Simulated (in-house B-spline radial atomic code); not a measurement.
**Ionising neutral meitnerium with different functionals**

Computed with a B-spline radial code for spherical atoms: scalar-relativistic (spin-free X2C) Hamiltonian, Fermi nucleus of rms radius 6.01962 fm, spin-polarised at highest spin, spherical fractional occupations for the functionals, the average over the highest-spin determinants for Hartree-Fock. The ionisation energy is the difference of two self-consistent energies, [Rn] 5f14 6d7 7s2 → [Rn] 5f14 6d6 7s2, without Breit or QED terms; ε is the level of the shell that loses the electron (its least bound occupied spin orbital). There is no spin-orbit coupling in this Hamiltonian.

Hybrids are left out here: with spherical fractional occupations of an open shell their exact exchange keeps a self-interaction that integer-occupation calculations don't have.

```
           method          rung  ΔSCF (eV)  -ε(6d) (eV)
     Hartree-Fock  Hartree-Fock       7.27         8.70
         LDA VWN5           LDA       9.68         5.32
         LDA PW92           LDA       9.68         5.32
LDA exchange-only           LDA       8.12         3.90
              PBE           GGA          ?            ?
           PBEsol           GGA       9.34         5.02
             BLYP           GGA       9.25         4.92
             RPBE           GGA          ?            ?
             PW91           GGA       9.36         5.04
             BP86           GGA       9.46         5.14
             AM05           GGA       9.30         4.98
             OLYP           GGA       9.01         4.71
             TPSS      meta-GGA       9.20         4.90
             SCAN      meta-GGA       9.80         5.44
           r2SCAN      meta-GGA       9.06         4.80
          revTPSS      meta-GGA       9.17         4.87
```

(1) What does PBE give?

(2) What does RPBE give?

## Answers

(1) ΔSCF 9.26 eV, and -ε(6d) = 4.96 eV.

(2) ΔSCF 9.15 eV, and -ε(6d) = 4.86 eV.

Cost: 16 timed runs behind this took 0.61 to 1.2 s of wall time each (median 0.69 s), on one thread (processor not recorded).
